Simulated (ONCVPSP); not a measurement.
actinium (Ac): ONCV pseudisation with PBE, scalar-relativistic reference atom.

The input file (ONCVPSP 4.0.1):

```
# ATOM AND REFERENCE CONFIGURATION
# atsym  z   nc   nv     iexc    psfile
  Ac 89.00   13    4        4      upf
#
#   n    l    f
    1    0    2.00
    2    0    2.00
    2    1    6.00
    3    0    2.00
    3    1    6.00
    3    2   10.00
    4    0    2.00
    4    1    6.00
    4    2   10.00
    4    3   14.00
    5    0    2.00
    5    1    6.00
    5    2   10.00
    6    0    2.00
    6    1    6.00
    6    2    1.00
    7    0    1.75
#
# PSEUDOPOTENTIAL AND OPTIMIZATION
# lmax
    3
#
#   l,   rc,      ep,       ncon, nbas, qcut
    0    2.75    0.00    4    8    4.00
    1    2.15    0.00    3    8    3.30
    2    4.00    0.00    3    8    4.70
    3    4.10    0.14    5   10    2.30
#
# LOCAL POTENTIAL
# lloc, lpopt,  rc(5),   dvloc0
    4    5    1.45    3.00
#
# VANDERBILT-KLEINMAN-BYLANDER PROJECTORs
# l, nproj, debl
    0    3    1.00
    1    1    3.40
    2    2    2.50
    3    3    3.30
#
# MODEL CORE CHARGE
# icmod, fcfact, rcfact
    3    2.25    1.60
#
# LOG DERIVATIVE ANALYSIS
# epsh1, epsh2, depsh
   -3.00    5.00    0.02
#
# OUTPUT GRID
# rlmax, drl
    6.00    0.01
#
# TEST CONFIGURATIONS
# ncnf
    4
# nvcnf
#   n    l    f
    4
    6    0    2.00
    6    1    6.00
    6    2    1.00
    7    0    2.00
#
    4
    6    0    2.00
    6    1    6.00
    6    2    1.00
    7    0    1.00
#
    4
    6    0    2.00
    6    1    6.00
    6    2    1.00
    7    0    0.00
#
    5
    6    0    2.00
    6    1    6.00
    6    2    1.00
    7    0    1.00
    7    1    1.00
#
```

Command:

```bash
oncvpsp.x < Ac.dat > Ac.out
```

Output (shortened: citation, most of the input echo, consistency checks and plot data are left out):

```
ONCVPSP  (Optimized Norm-Conservinng Vanderbilt PSeudopotential)
scalar-relativistic version 4.0.1

#   n    l    f        energy (Ha)
    1    0    2.00    -3.9368094E+03
    2    0    2.00    -7.2679633E+02
    2    1    6.00    -6.1001261E+02
    3    0    2.00    -1.8127665E+02
    3    1    6.00    -1.4858808E+02
    3    2   10.00    -1.1886065E+02
    4    0    2.00    -4.5080942E+01
    4    1    6.00    -3.4394836E+01
    4    2   10.00    -2.3173991E+01
    4    3   14.00    -1.1102395E+01
    5    0    2.00    -9.7067704E+00
    5    1    6.00    -6.4856275E+00
    5    2   10.00    -2.9942148E+00
    6    0    2.00    -1.5409844E+00
    6    1    6.00    -7.8874972E-01
    6    2    1.00    -1.2759944E-01
    7    0    1.75    -1.8637773E-01

Reference configufation results
  iterations    24
  all-electron total energy (Ha)   -2.57038353D+04

Begin loop to  construct optimized pseudo wave functions
and semi-local pseudopoentials for all angular momenta

   Wellstate for l =  0  n =  8
     eigenvalue =   0.8136
     asymptotic potential =   1.3136
     half-point radius =  4.7702

Calculating optimized projector #   1

 for l=   0

    Fraction of norm inside rc  0.974953
    Optimizing pswf for qcut=   4.00 a_B^-1,  ecut=   8.00 Ha
    Residual kinetic energy error=  1.76D-05 Ha

    Energy error per electron        Cutoff
         Ha          eV             Ha
         0.01000     0.27211        2.40
         0.00100     0.02721        5.53
         0.00010     0.00272        6.99
         0.00001     0.00027       11.39

Calculating optimized projector #   2

 for l=   0

    Fraction of norm inside rc  0.116730
    Optimizing pswf for qcut=   4.00 a_B^-1,  ecut=   8.00 Ha
    Residual kinetic energy error=  4.36D-05 Ha

    Energy error per electron        Cutoff
         Ha          eV             Ha
         0.01000     0.27211        1.87
         0.00100     0.02721        5.64
         0.00010     0.00272        7.39
         0.00001     0.00027       16.26

Calculating optimized projector #   3

 for l=   0

    Fraction of norm inside rc  0.235168
    Optimizing pswf for qcut=   4.00 a_B^-1,  ecut=   8.00 Ha
    Residual kinetic energy error=  4.44D-04 Ha

    Energy error per electron        Cutoff
         Ha          eV             Ha
         0.01000     0.27211        5.05
         0.00100     0.02721        7.27
         0.00010     0.00272       11.77
         0.00001     0.00027       22.10

Calculating optimized projector #   1

 for l=   1

    Fraction of norm inside rc  0.647474
    Optimizing pswf for qcut=   3.29 a_B^-1,  ecut=   5.42 Ha
    Residual kinetic energy error=  2.90D-03 Ha

    Energy error per electron        Cutoff
         Ha          eV             Ha
         0.01000     0.27211        2.89
         0.00100     0.02721       18.96
         0.00010     0.00272       54.03

   Wellstate for l =  2  n = 10
     eigenvalue =   2.3724
     asymptotic potential =   2.8724
     half-point radius =  6.8190

Calculating optimized projector #   1

 for l=   2

    Fraction of norm inside rc  0.710442
    Optimizing pswf for qcut=   4.70 a_B^-1,  ecut=  11.06 Ha
    Residual kinetic energy error=  1.89D-10 Ha

    Energy error per electron        Cutoff
         Ha          eV             Ha
         0.01000     0.27211        2.76
         0.00100     0.02721        3.97
         0.00010     0.00272        5.02
         0.00001     0.00027        5.98

Calculating optimized projector #   2

 for l=   2

    Fraction of norm inside rc  0.198593
    Optimizing pswf for qcut=   4.70 a_B^-1,  ecut=  11.06 Ha
    Residual kinetic energy error=  1.92D-07 Ha

    Energy error per electron        Cutoff
         Ha          eV             Ha
         0.01000     0.27211        4.44
         0.00100     0.02721        6.24
         0.00010     0.00272        7.28
         0.00001     0.00027        8.70

WARNING wellstate: localized bound state found for n= 5 l= 3
WARNING this state with energy -0.04683388
WARNING will be used for the first projector

   Wellstate for l =  3  n = 10
     eigenvalue =   3.2532
     asymptotic potential =   3.7532
     half-point radius =  6.5390

   Wellstate for l =  3  n = 13
     eigenvalue =   6.5532
     asymptotic potential =   7.0532
     half-point radius =  6.7172

Calculating optimized projector #   1

 for l=   3

    Fraction of norm inside rc  0.923682
    Optimizing pswf for qcut=   2.30 a_B^-1,  ecut=   2.64 Ha
    Residual kinetic energy error=  2.89D-01 Ha

    Energy error per electron        Cutoff
         Ha          eV             Ha
         0.01000     0.27211       21.72
         0.00100     0.02721       25.32
         0.00010     0.00272       27.66
         0.00001     0.00027       36.13

Calculating optimized projector #   2

 for l=   3

    Fraction of norm inside rc  0.224530
    Optimizing pswf for qcut=   2.30 a_B^-1,  ecut=   2.64 Ha
    Residual kinetic energy error=  1.25D+00 Ha

    Energy error per electron        Cutoff
         Ha          eV             Ha
         0.01000     0.27211        5.24
         0.00100     0.02721        7.05
         0.00010     0.00272       27.10
         0.00001     0.00027       31.63

Calculating optimized projector #   3

 for l=   3

    Fraction of norm inside rc  0.157434
    Optimizing pswf for qcut=   2.30 a_B^-1,  ecut=   2.64 Ha
    Residual kinetic energy error=  1.88D+00 Ha

    Energy error per electron        Cutoff
         Ha          eV             Ha
         0.01000     0.27211        9.31
         0.00100     0.02721       11.60
         0.00010     0.00272       20.85
         0.00001     0.00027       36.69

Construct Vanderbilt / Kleinmman-Bylander projectors

B matrix Hermiticity error, ll=   0
   1   2    1.1493E-04
   1   3   -2.7011E-04
   2   3    4.8112E-05

  Orthonormal projector coefficients  8.7770E+00  2.3440E+00  4.3692E-01

B matrix Hermiticity error, ll=   2
   1   2   -8.3734E-05

  Orthonormal projector coefficients  3.4637E+00  4.0926E-01

B matrix Hermiticity error, ll=   3
   1   2    2.4246E-04
   1   3   -3.6281E-04
   2   3    1.1211E-04

  Orthonormal projector coefficients  3.8424E+00 -2.3593E+00  7.9503E-01

Model core correction analysis
  based on d2Exc/dn_idn_j

d2excae - all-electron derivatives

   -2.399346D-02   -1.916715D-02   -5.057392D-03   -1.661494D-03
   -1.916707D-02   -2.097545D-02   -1.008282D-02   -3.413980D-03
   -5.057148D-03   -1.008259D-02   -1.733591D-02   -1.694621D-02
   -1.661084D-03   -3.412727D-03   -1.694281D-02   -2.372479D-02

d2excps - pseudofunction derivatives with no core correction

   -3.897364D-02   -2.391352D-02   -6.092372D-03   -3.409937D-03
   -2.391465D-02   -2.316179D-02   -1.057544D-02   -3.970607D-03
   -6.092349D-03   -1.057520D-02   -1.725612D-02   -1.706266D-02
   -3.410575D-03   -3.969346D-03   -1.705926D-02   -2.393502D-02

rms 2nd derivative error    4.210825E-03

rmatch, rhocmatch    1.4151    2.3248

Teter function model core charge with specified parameters

d2excps - pseudofunction derivatives with core correction

   -2.486834D-02   -1.742530D-02   -5.099057D-03   -2.223598D-03
   -1.742533D-02   -1.870293D-02   -9.592390D-03   -3.592149D-03
   -5.098858D-03   -9.592221D-03   -1.672286D-02   -1.682642D-02
   -2.223292D-03   -3.591065D-03   -1.682296D-02   -2.359293D-02

rms 2nd derivative error    9.219362E-04

Pseudoatom total energy  -30.156138

Diagnostic tests using Vanderbilt-Kleinman-Bylander pseudopotentials
  1 or more projectors used as specified by nproj input data

   l    rcore       rmatch      e in        delta e   norm test  slope test

   0   2.7653860   2.8493491  -1.5409844   0.0000006   1.0001284   1.0001200
   0   2.7653860   2.8493491  -0.1863777   0.0000007   1.0000209   1.0000177
   0   2.7653860   2.8493491   0.8136223   0.0000057   1.0001578   1.0001578

   1   2.1510008   2.2163098  -0.7887497   0.0001420   0.9999861   1.0003017

   2   4.0071035   4.1287678  -0.1275994  -0.0000003   1.0000110   1.0000112
   2   4.0071035   4.1287678   2.3724006   0.0000084   1.0000969   1.0000969

   3   4.1041430   4.2287537  -0.0468339  -0.0000002   1.0001031   1.0001015
run_diag: lschvkbbe ERROR   2   7   3  60  3.25316611E+00  3.62848273E+00
   3   4.1041430   4.2287537   3.2531661   0.3753166   0.0238642   0.0471894
run_diag: lschvkbbe ERROR   3   8   3  60  6.55316612E+00  7.25848273E+00
   3   4.1041430   4.2287537   6.5531661   0.7053166   1.5921025  12.3686598

 Testing for bound ghosts
   n   l    E NL Schr. Eq   E Basis Diag.   E Cutoff

   1   0       -1.540984       -1.540980     46.00
   2   0       -0.186377       -0.179613     46.00

   2   1       -0.788608       -0.788498     48.04

   3   2       -0.127600       -0.127486     21.46

   4   3       -0.046834       -0.046707     43.98

 Testing for highly-localized positive-energy ghosts
       l    <radius>/rc     E Basis Diag.   E Cutoff

       0        0.179739        1.772327     46.00  WARNING - GHOST(+)

       1        0.945696        0.264439     48.04  WARNING - GHOST(+)

       3        0.793149        7.152670     43.98  WARNING - GHOST(+)

Test configuration 0

   n   l     f        eae           eps        diff
   1   0  2.0000-3936.80941587
   2   0  2.0000 -726.79633078
   2   1  6.0000 -610.01261291
   3   0  2.0000 -181.27664617
   3   1  6.0000 -148.58807923
   3   2 10.0000 -118.86065453
   4   0  2.0000  -45.08094158
   4   1  6.0000  -34.39483579
   4   2 10.0000  -23.17399067
   4   3 14.0000  -11.10239479
   5   0  2.0000   -9.70677039
   5   1  6.0000   -6.48562746
   5   2 10.0000   -2.99421485
   6   0  2.0000   -1.54098435   -1.54098379    5.60D-07
   6   1  6.0000   -0.78874972   -0.78860777    1.42D-04
   6   2  1.0000   -0.12759944   -0.12759974   -3.01D-07
   7   0  1.7500   -0.18637773   -0.18637707    6.54D-07

    Total energies and differences
      AE_ref= -2.57038353D+04  AE_tst= -2.57038353D+04  dif=  0.00D+00
      PS_ref= -3.01561380D+01  PS_tst= -3.01561380D+01  dif= -7.82D-14
      PSP excitation error=  7.82D-14

Test configuration 1

   n   l     f        eae           eps        diff
   1   0  2.0000-3936.75964276
   2   0  2.0000 -726.74668647
   2   1  6.0000 -609.96296862
   3   0  2.0000 -181.22699204
   3   1  6.0000 -148.53842503
   3   2 10.0000 -118.81100840
   4   0  2.0000  -45.03128508
   4   1  6.0000  -34.34518221
   4   2 10.0000  -23.12434158
   4   3 14.0000  -11.05274549
   5   0  2.0000   -9.65715540
   5   1  6.0000   -6.43603385
   5   2 10.0000   -2.94468589
   6   0  2.0000   -1.49158693   -1.49145668    1.30D-04
   6   1  6.0000   -0.73944880   -0.73937051    7.83D-05
   6   2  1.0000   -0.08277037   -0.08281536   -4.50D-05
   7   0  2.0000   -0.14497874   -0.14494737    3.14D-05

    Total energies and differences
      AE_ref= -2.57038353D+04  AE_tst= -2.57038766D+04  dif= -4.14D-02
      PS_ref= -3.01561380D+01  PS_tst= -3.01975205D+01  dif= -4.14D-02
      PSP excitation error=  9.60D-06

Test configuration 2

   n   l     f        eae           eps        diff
   1   0  2.0000-3936.97444227
   2   0  2.0000 -726.96091656
   2   1  6.0000 -610.17719622
   3   0  2.0000 -181.44124361
   3   1  6.0000 -148.75267554
   3   2 10.0000 -119.02522792
   4   0  2.0000  -45.24551349
   4   1  6.0000  -34.55939204
   4   2 10.0000  -23.33852785
   4   3 14.0000  -11.26693063
   5   0  2.0000   -9.87109469
   5   1  6.0000   -6.64983989
   5   2 10.0000   -3.15813610
   6   0  2.0000   -1.70407783   -1.70453047   -4.53D-04
   6   1  6.0000   -0.95085297   -0.95049520    3.58D-04
   6   2  1.0000   -0.27369279   -0.27357980    1.13D-04
   7   0  1.0000   -0.31870128   -0.31890582   -2.05D-04

    Total energies and differences
      AE_ref= -2.57038353D+04  AE_tst= -2.57036466D+04  dif=  1.89D-01
      PS_ref= -3.01561380D+01  PS_tst= -2.99673609D+01  dif=  1.89D-01
      PSP excitation error= -1.16D-04

Test configuration 3

   n   l     f        eae           eps        diff
   1   0  2.0000-3937.22573634
   2   0  2.0000 -727.21147405
   2   1  6.0000 -610.42774363
   3   0  2.0000 -181.69177052
   3   1  6.0000 -149.00319744
   3   2 10.0000 -119.27572272
   4   0  2.0000  -45.49592035
   4   1  6.0000  -34.80975974
   4   2 10.0000  -23.58885545
   4   3 14.0000  -11.51725124
   5   0  2.0000  -10.12084807
   5   1  6.0000   -6.89931924
   5   2 10.0000   -3.40697541
   6   0  2.0000   -1.95050922   -1.95186309   -1.35D-03
   6   1  6.0000   -1.19388860   -1.19335659    5.32D-04
   6   2  1.0000   -0.49092224   -0.49095008   -2.78D-05

    Total energies and differences
      AE_ref= -2.57038353D+04  AE_tst= -2.57032332D+04  dif=  6.02D-01
      PS_ref= -3.01561380D+01  PS_tst= -2.95532890D+01  dif=  6.03D-01
      PSP excitation error= -7.64D-04

Test configuration 4

   n   l     f        eae           eps        diff
   1   0  2.0000-3936.80871417
   2   0  2.0000 -726.79556373
   2   1  6.0000 -610.01181777
   3   0  2.0000 -181.27598021
   3   1  6.0000 -148.58740945
   3   2 10.0000 -118.85997863
   4   0  2.0000  -45.08030013
   4   1  6.0000  -34.39418522
   4   2 10.0000  -23.17333246
   4   3 14.0000  -11.10174020
   5   0  2.0000   -9.70603861
   5   1  6.0000   -6.48481412
   5   2 10.0000   -2.99324279
   6   0  2.0000   -1.53988530   -1.52077286    1.91D-02
   6   1  6.0000   -0.78653434   -0.77094202    1.56D-02
   6   2  1.0000   -0.11735824   -0.10834712    9.01D-03
   7   0  1.0000   -0.17236110   -0.16558542    6.78D-03
   7   1  1.0000   -0.06515211   -0.06853467   -3.38D-03

    Total energies and differences
      AE_ref= -2.57038353D+04  AE_tst= -2.57037723D+04  dif=  6.30D-02
      PS_ref= -3.01561380D+01  PS_tst= -3.01019158D+01  dif=  5.42D-02
      PSP excitation error=  8.78D-03
```

The run took about 8.2 s on one core of a shared server CPU.
